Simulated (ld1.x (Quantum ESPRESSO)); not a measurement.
**Cutoff test, hydrogen (H), ultrasoft**

hydrogen, ultrasoft, made with ld1.x (Quantum ESPRESSO) 7.5 (LDA (PZ), scalar-relativistic). Core none, reference 1s1. Waves: 1s (bound): rcut 0.65, rcutus 0.80 bohr; 1s channel at 2.5 Ry: rcut 0.65, rcutus 0.80 bohr; 2p channel at -0.1 Ry: rcut 0.65, rcutus 0.85 bohr; 2p channel at 2.65 Ry: rcut 0.65, rcutus 0.85 bohr. Local part: all-electron potential smoothed inside 0.75 bohr (lloc = -1). Core correction: none. Augmentation charge: PSQ, inside the norm-conserving radii.

The pseudo-atom Hamiltonian at the reference potential is diagonalised in spherical Bessel functions j_l(qr) that vanish at 20 bohr, with q² up to the cutoff. All-electron valence levels (Ry): 1s -0.4673.

Q: How do the lowest levels (Ry) of each channel move with the cutoff, and are there ghosts?

A:

| cutoff (Ry) | s #1 | s #2 | p #1 | d #1 | d #2 | f #1 | f #2 | Σ f·Δε (mRy) |
| --- | --- | --- | --- | --- | --- | --- | --- | --- |
| 8 | -0.4156 | 0.0149 | 0.0306 | 0.0775 | 0.1862 | 0.1194 | 0.2598 | 51.7 |
| 12 | -0.4373 | 0.0138 | 0.0306 | 0.0775 | 0.1862 | 0.1194 | 0.2598 | 30.0 |
| 18 | -0.4527 | 0.0130 | 0.0305 | 0.0775 | 0.1862 | 0.1194 | 0.2598 | 14.7 |
| 25 | -0.4594 | 0.0127 | 0.0305 | 0.0775 | 0.1862 | 0.1194 | 0.2598 | 7.9 |
| 30 | -0.4625 | 0.0126 | 0.0305 | 0.0775 | 0.1862 | 0.1194 | 0.2598 | 4.9 |
| 40 | -0.4657 | 0.0124 | 0.0305 | 0.0775 | 0.1862 | 0.1194 | 0.2598 | 1.6 |
| 50 | -0.4668 | 0.0124 | 0.0305 | 0.0775 | 0.1862 | 0.1194 | 0.2598 | 0.6 |
| 60 | -0.4671 | 0.0123 | 0.0305 | 0.0775 | 0.1862 | 0.1194 | 0.2598 | 0.2 |
| 400 | -0.4673 | 0.0123 | 0.0305 | 0.0775 | 0.1862 | 0.1194 | 0.2598 | 0.0 |

Result: no extra level below or beside the all-electron valence levels (s, p, d, f tested); 10 mRy is reached at 25 Ry and 1 mRy at 50 Ry.

Timing: the run behind this took 0.53 s of wall time on one thread (processor not recorded).
